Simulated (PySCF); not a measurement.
## Core levels of `C=[CH][Au]<-[N]#CC`, C$_{4}$H$_{6}$AuN

Bonds: Au1-N2 2.069 Å, Au1-C8 1.990 Å, N2-C3 1.153 Å, C3-C4 1.447 Å, C8-C9 1.341 Å. C4 carries H5, H6, H7; C8 carries H10; C9 carries H11, H12.

Calculated values (PySCF 2.14 with density-fitted X2C routines): core levels, PBE0/pcSseg-1 (x2c-TZVPall-2c with s functions decontracted on Au), no solvent, finite nuclei, PBE0-D3(BJ)/def2-SVP geometry.

Spinor energies are not binding energies: they lack relaxation and carry the functional's self-interaction error, while the splittings of deep shells compare well with spectra.

Task: List the spinor energies −ε of Au1 between 25 eV and 9 keV with their spin–orbit splittings (spin–orbit X2C-1e with SNSO screening).

Result: 
```csv
shell,−ε (eV),splitting (eV)
3s,3383.1,
3p1/2,3117.6,405.88
3p3/2,2711.7,
3d3/2,2272.7,86.99
3d5/2,2185.7,
4s,743.4,
4p1/2,629.8,97.70
4p3/2,532.1,
4d3/2,346.3,18.43
4d5/2,327.9,
4f5/2,87.94,3.75
4f7/2,84.19,
5s,113.23,
5p1/2,75.82,16.64
5p3/2,59.17,
```

Cost: the PySCF run behind this (12 atoms in its input) took 6.5 min of wall time on one thread of Arm Neoverse V1, with a peak memory of 1.7 GiB. The host was shared, so the time is rough.
